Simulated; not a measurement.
Ideal-gas functions of CH$_{3}$AlF$_{2}$, SMILES `F[CH](F)[AlH2]` at 600 K and 1 bar, from a frequency run at PBE0-D4/def2-TZVP.

Molar mass 80.01 g/mol, point group C1 (symmetry number 1), electronic degeneracy 1, moments of inertia 43.459, 118.416, 141.465 u Å². Harmonic wavenumbers (cm⁻¹, unscaled): 175, 223, 336, 430, 492, 584, 630, 728, 757, 1172, 1230, 1368, 1951, 1967, 3111.

Use S(trans) = R[1.5 ln M + 2.5 ln T − 1.1517]; rotational temperatures θ = 24.2544 K / I; S(rot) = R[ln(√π/σ · √(T³/θAθBθC)) + 1.5]; for each mode x = 1.438777 ν̃/T, S = R[x/(eˣ − 1) − ln(1 − e⁻ˣ)] and H = RT x/(eˣ − 1); 1 cm⁻¹ = 0.0119627 kJ/mol; R = 8.31446 J/(mol·K).

Question: By hand: the entropy, in J/(mol·K).

Answer: Translation 178.0. Rotation: θ = 0.5581, 0.2048, 0.1715 K, giving 113.4. Vibration, mode by mode: 15.60, 13.62, 10.33, 8.42, 7.41, 6.16, 5.63, 4.66, 4.41, 2.01, 1.80, 1.38, 0.44, 0.43, 0.04, in all 82.3. Electronic 0.0. Sum 373.7 J/(mol·K).

Question: By hand: H − E and G − E in kJ/mol, counted from the electronic energy.

Answer: Zero-point energy ½ × 15154 × 0.0119627 = 90.6; thermal vibration 27.3; translation, rotation and pV give 4 RT = 20.0. H − E = 137.9 kJ/mol, and G − E = 137.9 − 600 × 373.7/1000 = -86.3 kJ/mol.

Vibration gives 22 % of the entropy. The sum counts one conformer and one mirror image; others add a mixing term.

Wall-clock times of runs on this molecule (7 atoms): PBE0-D4/def2-TZVP relaxation, 20 s; PBE0-D4/def2-TZVP vibrational analysis, 60 s. They ran on 2 threads of AMD EPYC 7B13. The hosts were shared, so the times are rough. The program was a development build.
